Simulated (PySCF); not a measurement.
Geometry:
```json
{"atom": "Cu1", "x (Å)": "0.026", "y (Å)": "-0.162", "z (Å)": "-2.152"}
{"atom": "C2", "x (Å)": "-0.024", "y (Å)": "-0.046", "z (Å)": "-0.286"}
{"atom": "N3", "x (Å)": "-1.037", "y (Å)": "-0.377", "z (Å)": "0.552"}
{"atom": "C4", "x (Å)": "-0.732", "y (Å)": "-0.153", "z (Å)": "1.877"}
{"atom": "C5", "x (Å)": "0.531", "y (Å)": "0.344", "z (Å)": "1.889"}
{"atom": "N6", "x (Å)": "0.929", "y (Å)": "0.395", "z (Å)": "0.570"}
{"atom": "H7", "x (Å)": "-1.915", "y (Å)": "-0.745", "z (Å)": "0.212"}
{"atom": "H8", "x (Å)": "-1.420", "y (Å)": "-0.362", "z (Å)": "2.691"}
{"atom": "H9", "x (Å)": "1.165", "y (Å)": "0.656", "z (Å)": "2.715"}
{"atom": "H10", "x (Å)": "1.828", "y (Å)": "0.725", "z (Å)": "0.246"}
{"atom": "O11", "x (Å)": "-0.035", "y (Å)": "-0.312", "z (Å)": "-3.931"}
{"atom": "H12", "x (Å)": "0.798", "y (Å)": "-0.044", "z (Å)": "-4.332"}
```

Level of theory: geometry: PBE0-D3(BJ)/def2-SVP, GIAO B3LYP/pcSseg-1 (pcSseg-2 on Cu) shieldings, in PySCF (one computed conformer, no solvent, one averaged value for each set of equivalent atoms, non-relativistic).

Scale: 13C and 1H against TMS; NH3 for 15N; H2O for 17O (reference shieldings calculated alike).

| atoms | nucleus | count | δ (ppm) |
| --- | --- | --- | --- |
| O11 | 17O | 1 | -19.7 |
| N3/N6 | 15N | 2 | ? |
| C2 | 13C | 1 | 186.4 |
| H12 | 1H | 1 | -1.08 |
| H8/H9 | 1H | 2 | ? |
| H7/H10 | 1H | 2 | 8.29 |
| C4/C5 | 13C | 2 | 119.8 |

Question: Complete the table.

Answer: 
- H8/H9: 6.77 ppm, hydrogen on a carbon bonded to C, N
- N3/N6: 203.0 ppm, nitrogen bonded to 2 C, H

Exchangeable OH/NH protons stand at their gas-phase positions; hydrogen bonding in a real sample shifts them, mostly to higher δ. Shifts are as computed, not scaled to solution data. Of 1309 compounds with measured shifts, 239 miss one by over three times the rms of a fit or turn the order of signals round; such compounds aren't used in these exercises. Experimental scales use liquid or dissolved standards, which lie at an offset from isolated NH3 (liquid NH3: subtract about 20 ppm) and H2O (liquid H2O: subtract about 36 ppm). Unscaled 15N shifts of sp2 nitrogen come out 20 to 40 ppm too high even then.

Run time: the B3LYP/pcSseg-1 Cu:pcSseg-2 NMR shielding run behind this (12 atoms in its input) needed 73 s of wall time on one thread of Intel Xeon at 2.5 GHz, with a peak memory of 1 GiB. The host was shared, so the time is rough.
